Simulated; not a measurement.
PBE exchange is replaced step by step with exact exchange (0 % is PBE, 25 % PBE0; no dispersion term), basis def2-TZVP. System: GeBr₂⁺. The state is a doublet with charge 1. Geometry: r2SCAN-D4/def2-TZVP, each spin state at its own.

Geometry of the doublet:

```xyz
3

Ge    0.278    0.509   -0.443
Br    0.232   -1.620   -1.115
Br   -0.510    1.111    1.559
```

The structure comes from a short search, and lower isomers may exist.

HOMO and LUMO are taken over both spins.

```tsv
exact exchange (%)	HOMO (eV)	LUMO (eV)	gap (eV)	⟨S²⟩	quartet − doublet (kJ/mol)
0	-12.65	-11.82	0.83	0.753	320.5
10	-13.11	-11.52	1.60	0.754	323.3
15	-13.35	-11.36	1.98	0.755	324.8
25	-13.82	-11.05	2.77	0.757	327.9
35	-14.30	-10.72	3.58	0.759	331.3
50	-15.02	-10.22	4.80	0.762	336.6
```

(1) Fit a straight line to the column «quartet − doublet (kJ/mol)» against the share of exact exchange and predict its value at 5 %.

Results:

(1) With x = exact exchange (%) and y = quartet − doublet (kJ/mol): mean x = 22.5, mean y = 327.4; Σ(x − x̄)(y − ȳ) = 529, Σ(x − x̄)² = 1638; slope b = 0.323, intercept a = ȳ − b·x̄ = 320.1. The residuals of the fitted rows reach 0.4. At x = 5 the line gives 320.1 + (0.323 × 5) = 321.7; the run gave 321.9, 0.2 more than the line.

Run times: 14 timed runs behind this (inputs of 3 atoms) needed 1.9 to 5.5 s of wall time each (median 3.5 s), on 4 threads of Intel Xeon at 2.7 GHz. Launch command: `dft run in.yaml --threads 4 --pin off --events-out ev --progress --plain --max-ram 3916MiB`. The hosts were shared, and the program was a development build.
